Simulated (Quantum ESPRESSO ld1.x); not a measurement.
All-electron atom: the fermium ion Fm6+ in [Rn] 5f8. All-electron calculation, non-relativistic Kohn-Sham, LDA (Slater exchange, Perdew-Zunger correlation), spin-unpolarised, spherical densities, point nucleus; relativity is left out, which matters for an element this heavy. Program: ld1.x of Quantum ESPRESSO 7.5. Some entries of the table are withheld. Estimate them.

orbital,occ.,eigenvalue (eV),<1/r> (bohr^-1)
1s,2,-119478,99.40
2s,2,-21151.3,23.66
2p,6,(1),23.71
3s,2,-5542.34,9.385
3p,6,-5231.59,(2)
3d,10,-4649.01,9.320
4s,2,-1521.78,4.321
4p,6,(3),(4)
4d,10,-1096.51,4.116
4f,14,-708.493,3.911
5s,2,(5),2.075
5p,6,(6),1.990
5d,10,-231.220,1.803
6s,2,-114.078,0.9373
5f,8,-100.081,1.416
6p,6,-94.7103,0.8601

Answer. 
(1) 2p eigenvalue (eV): -20529.7
(2) 3p <1/r> (bohr^-1): 9.358
(3) 4p eigenvalue (eV): -1373.92
(4) 4p <1/r> (bohr^-1): 4.252
(5) 5s eigenvalue (eV): -400.528
(6) 5p eigenvalue (eV): -339.741

Timing: the run behind this took 0.61 s (wall time) on one thread (processor not recorded).
